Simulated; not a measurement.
Task: All-electron atom: Fm VII in [Rn] 5f8. All-electron calculation, scalar-relativistic Kohn-Sham, PBEsol, spin-polarised, spherical densities, finite nucleus; open shells are filled with parallel spins first (spin-orbit coupling, left out, can overturn this in heavy ions); Fermi nuclear charge, rms radius 5.89 fm (estimated from 0.836 A^(1/3) + 0.57 fm). Program: a radial shooting solver on a logarithmic mesh with Libxc functionals. Some entries of the table are withheld. Estimate them.

orbital  occ.  eigenvalue (hartree)  r(max) (bohr)  <r> (bohr)
1s down     1             -5240.603       0.006922     0.01200
1s up       1             -5240.603       0.006922     0.01200
2s up       1             -1015.390        0.04226     0.05033
2s down     1             -1015.388        0.04226     0.05033
2p up       3             -817.0609        0.03708     0.04812
2p down     3             -817.0591        0.03708     0.04812
3s up       1             -265.5136         0.1204      0.1302
3s down     1             -265.4762         0.1204      0.1302
3p up       3             -211.4907         0.1253      0.1364
3p down     3             -211.4509         0.1253      0.1364
3d up       5             -170.4567         0.1029      0.1247
3d down     5             -170.4247         0.1029      0.1247
4s up       1             -73.20816         0.2669      0.2794
4s down     1             -73.18322         0.2670      0.2795
4p up       3             -55.61517         0.2895      0.3048
4p down     3             -55.59349         0.2895      0.3048
4d up       5             -39.98830         0.2919      0.3149
4d down     5             -39.96396         0.2920      0.3148
4f up       7             -24.19119         0.2494      0.3046
4f down     7             -24.15427         0.2495      0.3045
5s up       1             -19.38334         0.5429      0.5662
5s down     1             -19.27060         0.5422      0.5650
5p up       3             -13.72203         0.6079      0.6411
5p down     3             -13.58187         0.6067      0.6397
5d up       5              -8.33367         0.6761      0.7348
5d down     5              -8.17579         0.6743      0.7337
6s up       1                   (1)          1.111       1.185
6s down     1                   (2)          1.115       1.195
6p up       3              -3.68541          1.312       1.418
6p down     3              -3.59609          1.323       1.435
5f up       7                   (3)         0.8001      0.9605
5f down     1                   (4)         0.7992      0.9709

Result: 
(1) 6s up eigenvalue (hartree): -5.19385
(2) 6s down eigenvalue (hartree): -5.06758
(3) 5f up eigenvalue (hartree): -3.32373
(4) 5f down eigenvalue (hartree): -3.17032

Time and hardware: the calculation behind this took 0.43 s on one thread (processor not recorded).
